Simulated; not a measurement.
Series GeHMe2X: B3LYP-D4/6-31G single points on relaxed structures, gas phase. Binding counts from free atoms in the multiplicity of their measured ground term, without zero-point energy. The structures are stationary points that may keep the symmetry of their start.

| species | atoms | state | geometry | HOMO (eV) | LUMO (eV) | gap (eV) | binding per atom (eV) | point group (within 0.1 Å) |
| --- | --- | --- | --- | --- | --- | --- | --- | --- |
| GeHMe2Cl (C2H7ClGe) | 11 | singlet | PBE0-D4/def2-SVP | -7.92 | 0.20 | 8.12 | 3.53 | Cs |
| GeHMe2(NCO) (C3H7GeNO) | 13 | singlet | PBE-D4/def2-SVP | -7.50 | 0.81 | 8.31 | 3.98 | Cs |
| GeHMe2(NHEt) (C4H13GeN) | 19 | singlet | r2SCAN-D4/def2-SVP | -5.66 | 1.54 | 7.20 | 3.75 | C1 |
| GeHMe2(OiPr) (C5H14GeO) | 21 | singlet | PBE0-D4/def2-SVP | -6.70 | 1.32 | 8.01 | 3.87 | C1 |

The gap (eV) runs from 7.20 (GeHMe2(NHEt)) to 8.31 (GeHMe2(NCO)).

Timing: 12 of the runs behind this needed 1.8 to 39 s of wall time each (median 9.5 s), on 2 to 4 threads of various AMD EPYC, Arm Neoverse and Intel Xeon processors, plus one NVIDIA H100 GPU for 3 of the runs. Shared hosts and GPUs; development build.
